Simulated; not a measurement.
The numbers below are computed, except where a source is named.
Kinetic energies: the exact non-interacting value of the Kohn-Sham orbitals and orbital-free approximations, in hartree. Species: Sn4+ [Kr] 4d10; Eu+ [Xe] 4f7 6s1; Am+ [Rn] 5f7 7s1. Code: a radial shooting solver on a logarithmic mesh with Libxc functionals. Model: non-relativistic Kohn-Sham, exchange-only PBE, spin-polarised, spherical densities, point nucleus. Every spin shell is full or empty, so the densities are truly spherical. Functionals are evaluated on that one density, not self-consistently.

[
 {"functional": "exact", "Sn4+": "6018.99", "Eu+": "10422.8", "Am+": "27694.2"},
 {"functional": "Thomas-Fermi", "Sn4+": "5700.6", "Eu+": "9900.0", "Am+": "26489"},
 {"functional": "von Weizsacker", "Sn4+": "2503.2", "Eu+": "4012.3", "Am+": "9252.4"},
 {"functional": "TF + vW", "Sn4+": "8203.8", "Eu+": "13912", "Am+": "35741"},
 {"functional": "TF + vW/5", "Sn4+": "6201.2", "Eu+": "10702", "Am+": "28339"},
 {"functional": "LC94", "Sn4+": "6023.5", "Eu+": "10422", "Am+": "27706"},
 {"functional": "APBEK", "Sn4+": "6026.7", "Eu+": "10426", "Am+": "27711"},
 {"functional": "revAPBEK", "Sn4+": "6037.4", "Eu+": "10442", "Am+": "27746"},
 {"functional": "Perdew 92", "Sn4+": "5979.3", "Eu+": "10347", "Am+": "27519"},
 {"functional": "Thakkar", "Sn4+": "5985.0", "Eu+": "10347", "Am+": "27469"},
 {"functional": "LKT", "Sn4+": "7175.8", "Eu+": "12244", "Am+": "31829"},
 {"functional": "PG1", "Sn4+": "6928.3", "Eu+": "11847", "Am+": "30912"},
 {"functional": "DePristo-Kress", "Sn4+": "6013.7", "Eu+": "10402", "Am+": "27642"},
 {"functional": "Ernzerhof", "Sn4+": "5995.7", "Eu+": "10371", "Am+": "27570"}
]

Cost: 3 timed runs behind this took 0.28 to 0.47 s of wall time each, on one thread (processor not recorded).
